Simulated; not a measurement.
Am I, configuration [Rn] 5f(up 3.5, down 3.5) 7s2 (fractional occupations, a model configuration).

Calculated with a radial shooting solver on a logarithmic mesh with Libxc functionals: scalar-relativistic Kohn-Sham, PBE, spin-polarised, spherical densities, finite nucleus; Fermi nuclear charge, rms radius 5.9048 fm.

Energy parts (eV):
total: -826303.41
kinetic: 983862.39
electron-nucleus: -2102874.84
Hartree: 306319.53
exchange-correlation: -13610.49

Orbitals (lengths in bohr, moments of r in powers of bohr; <r^-3> diverges for s and p1/2; r(max) is where P^2 peaks; r(90%) holds 90 % of the orbital's charge):
orbital,occ.,eigenvalue (eV),<r>,r(max),r(90%),<r^-3>
1s,2,-125399.8,0.01301,0.007663,0.0242,-
2s,2,-23740.21,0.05460,0.04596,0.0854,-
2p,6,-19509.50,0.05131,0.03962,0.0840,54500
3s,2,-6055.657,0.1409,0.1303,0.207,-
3p,6,-4889.662,0.1459,0.1339,0.218,13390
3d,10,-3924.116,0.1329,0.1096,0.206,1444
4s,2,-1570.984,0.3041,0.2897,0.435,-
4p,6,-1190.379,0.3288,0.3111,0.474,3581
4d,10,-823.4021,0.3405,0.3138,0.503,354.3
4f,14,-440.7758,0.3338,0.2709,0.515,80.31
5s,2,-352.4033,0.6264,0.5968,0.883,-
5p,6,-232.8131,0.7065,0.6645,1.00,878.3
5d,10,-111.1976,0.8242,0.7467,1.20,71.67
5f,7,-2.5494,1.365,0.9562,2.26,7.162
6s,2,-50.6812,1.387,1.265,1.97,-
6p,6,-22.8769,1.745,1.528,2.53,132.2
7s,2,-3.8703,4.085,3.440,6.04,-

The highest occupied level is 5f at -2.549 eV. The electron density at the nucleus is 8.753e+06 e/bohr^3 (large components only). Summed over all electrons, <r^2> = 96.28 bohr^2, which gives a Langevin (diamagnetic) susceptibility term of -76.3 x 10^-6 cm^3/mol. The density falls to 0.001 e/bohr^3 at r = 5.19 bohr.

The calculation behind this took 0.35 s of wall time on one thread (processor not recorded).
